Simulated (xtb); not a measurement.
xtb input (GFN2-xTB):

```bash
xtb mol.xyz --gfn 2 --sp --chrg 1 --uhf 0
```
mol.xyz:
```
5

C     -1.04781679     0.10932284    -0.37262433
Si     0.55917462    -0.05617424     0.25288161
H     -1.75364330    -0.72226473    -0.31024367
H     -1.53931018     1.08500344    -0.38271922
H      1.75140953    -0.23223646    -0.61163372
```

Output:

```
-----------------------------------------------------------
     |                   =====================                   |
     |                           x T B                           |
     |                   =====================                   |
     |                         S. Grimme                         |
     |          Mulliken Center for Theoretical Chemistry        |
     |                    University of Bonn                     |
      -----------------------------------------------------------

   xtb is free software: you can redistribute it and/or modify it under
   the terms of the GNU Lesser General Public License as published by
   the Free Software Foundation, either version 3 of the License, or
   (at your option) any later version.

   xtb is distributed in the hope that it will be useful,
   but WITHOUT ANY WARRANTY; without even the implied warranty of
   MERCHANTABILITY or FITNESS FOR A PARTICULAR PURPOSE.  See the
   GNU Lesser General Public License for more details.

   Cite this work as:
   * C. Bannwarth, E. Caldeweyher, S. Ehlert, A. Hansen, P. Pracht,
     J. Seibert, S. Spicher, S. Grimme, WIREs Comput. Mol. Sci., 2020, 11,
     e01493. DOI: 10.1002/wcms.1493

   for GFN2-xTB:
   * C. Bannwarth, S. Ehlert and S. Grimme., J. Chem. Theory Comput., 2019,
     15, 1652-1671. DOI: 10.1021/acs.jctc.8b01176
   for GFN1-xTB:
   * S. Grimme, C. Bannwarth, P. Shushkov, J. Chem. Theory Comput., 2017,
     13, 1989-2009. DOI: 10.1021/acs.jctc.7b00118
   for GFN0-xTB:
   * P. Pracht, E. Caldeweyher, S. Ehlert, S. Grimme, ChemRxiv, 2019, preprint.
     DOI: 10.26434/chemrxiv.8326202.v1
   for GFN-FF:
   * S. Spicher and S. Grimme, Angew. Chem. Int. Ed., 2020, 59, 15665-15673.
     DOI: 10.1002/anie.202004239

   for ALPB and GBSA implicit solvation:
   * S. Ehlert, M. Stahn, S. Spicher, S. Grimme, J. Chem. Theory Comput.,
     2021, 17, 4250-4261. DOI: 10.1021/acs.jctc.1c00471

   for ddCOSMO and CPCM-X implicit solvation:
   * M. Stahn, S. Ehlert, S. Grimme, J. Phys. Chem. A,
     2023, XX, XXXX-XXXX. DOI: 10.1021/acs.jpca.3c04382

   for DFT-D4:
   * E. Caldeweyher, C. Bannwarth and S. Grimme, J. Chem. Phys., 2017,
     147, 034112. DOI: 10.1063/1.4993215
   * E. Caldeweyher, S. Ehlert, A. Hansen, H. Neugebauer, S. Spicher,
     C. Bannwarth and S. Grimme, J. Chem. Phys., 2019, 150, 154122.
     DOI: 10.1063/1.5090222
   * E. Caldeweyher, J.-M. Mewes, S. Ehlert and S. Grimme, Phys. Chem. Chem. Phys.
     2020, 22, 8499-8512. DOI: 10.1039/D0CP00502A

   for sTDA-xTB:
   * S. Grimme and C. Bannwarth, J. Chem. Phys., 2016, 145, 054103.
     DOI: 10.1063/1.4959605

   in the mass-spec context:
   * V. Asgeirsson, C. Bauer and S. Grimme, Chem. Sci., 2017, 8, 4879.
[...]
         8                         -0.4050550             -11.0221
         9                         -0.3811208             -10.3708
        10                         -0.3312211              -9.0130
       ...                                ...                  ...
        16                          0.4841672              13.1749
      -------------------------------------------------------------
                  HL-Gap            0.0695213 Eh            1.8918 eV
             Fermi-level           -0.5758217 Eh          -15.6689 eV

 SCC (total)                   0 d,  0 h,  0 min,  0.002 sec
 SCC setup                      ...        0 min,  0.000 sec (  3.104%)
 Dispersion                     ...        0 min,  0.000 sec (  1.140%)
 classical contributions        ...        0 min,  0.000 sec (  0.616%)
 integral evaluation            ...        0 min,  0.000 sec ( 12.228%)
 iterations                     ...        0 min,  0.001 sec ( 64.289%)
 molecular gradient             ...        0 min,  0.000 sec ( 16.271%)
 printout                       ...        0 min,  0.000 sec (  1.976%)

         :::::::::::::::::::::::::::::::::::::::::::::::::::::
         ::                     SUMMARY                     ::
         :::::::::::::::::::::::::::::::::::::::::::::::::::::
         :: total energy              -4.852040699963 Eh    ::
         :: gradient norm              0.045049033637 Eh/a0 ::
         :: HOMO-LUMO gap              1.891770376093 eV    ::
         ::.................................................::
         :: SCC energy                -4.931036231628 Eh    ::
         :: -> isotropic ES            0.120703330128 Eh    ::
         :: -> anisotropic ES         -0.018993765643 Eh    ::
         :: -> anisotropic XC         -0.007944400833 Eh    ::
         :: -> dispersion             -0.001195526788 Eh    ::
         :: repulsion energy           0.078995531665 Eh    ::
         :: add. restraining           0.000000000000 Eh    ::
         :: total charge               1.000000000000 e     ::
         :::::::::::::::::::::::::::::::::::::::::::::::::::::

           -------------------------------------------------
          |                Property Printout                |
           -------------------------------------------------

    * Orbital Energies and Occupations

         #    Occupation            Energy/Eh            Energy/eV
      -------------------------------------------------------------
         1        2.0000           -0.9512993             -25.8862
         2        2.0000           -0.7637161             -20.7818
         3        2.0000           -0.6832101             -18.5911
         4        2.0000           -0.6720925             -18.2886
         5        2.0000           -0.6105823             -16.6148 (HOMO)
         6                         -0.5410610             -14.7230 (LUMO)
         7                         -0.5091103             -13.8536
         8                         -0.4050550             -11.0221
         9                         -0.3811208             -10.3708
        10                         -0.3312211              -9.0130
        11                         -0.2910019              -7.9186
        12                         -0.2879933              -7.8367
        13                         -0.0058364              -0.1588
        14                          0.0566649               1.5419
Note: The following floating-point exceptions are signalling: IEEE_DENORMAL
normal termination of xtb
        15                          0.3779543              10.2847
        16                          0.4841672              13.1749
      -------------------------------------------------------------
                  HL-Gap            0.0695213 Eh            1.8918 eV
             Fermi-level           -0.5758217 Eh          -15.6689 eV

     #   Z          covCN         q      C6AA      α(0)
     1   6 C        2.735    -0.170    32.404     9.320
     2  14 Si       1.799     0.600   175.245    28.133
     3   1 H        0.924     0.201     1.096     1.637
     4   1 H        0.924     0.201     1.096     1.637
     5   1 H        0.912     0.170     1.268     1.761

 Mol. C6AA /au·bohr⁶  :        481.240556
 Mol. C8AA /au·bohr⁸  :      23273.668484
 Mol. α(0) /au        :         42.488050

Wiberg/Mayer (AO) data.
largest (>0.10) Wiberg bond orders for each atom

 ---------------------------------------------------------------------------
     #   Z sym  total        # sym  WBO       # sym  WBO       # sym  WBO
 ---------------------------------------------------------------------------
     1   6 C    3.860 --     2 Si   1.971     4 H    0.884     3 H    0.884
                             5 H    0.122
     2  14 Si   2.972 --     1 C    1.971     5 H    0.849
     3   1 H    0.960 --     1 C    0.884
     4   1 H    0.960 --     1 C    0.884
     5   1 H    0.971 --     2 Si   0.849     1 C    0.122
 ---------------------------------------------------------------------------

Topologies differ in total number of bonds
Writing topology from bond orders to xtbtopo.mol

molecular dipole:
                 x           y           z       tot (Debye)
 q only:        0.284      -0.036      -0.052
   full:        1.025      -0.102       0.489       2.899
molecular quadrupole (traceless):
                xx          xy          yy          xz          yz          zz
 q only:        4.908      -0.799      -1.857       0.342      -0.085      -3.051
  q+dip:        8.094      -1.347      -3.441       0.973      -0.158      -4.652
   full:        4.900      -0.637      -0.663       0.755      -0.230      -4.237

           -------------------------------------------------
          | TOTAL ENERGY               -4.852040699963 Eh   |
          | GRADIENT NORM               0.045049033637 Eh/α |
          | HOMO-LUMO GAP               1.891770376093 eV   |
           -------------------------------------------------

------------------------------------------------------------------------
------------------------------------------------------------------------
 total:
 SCF:
```
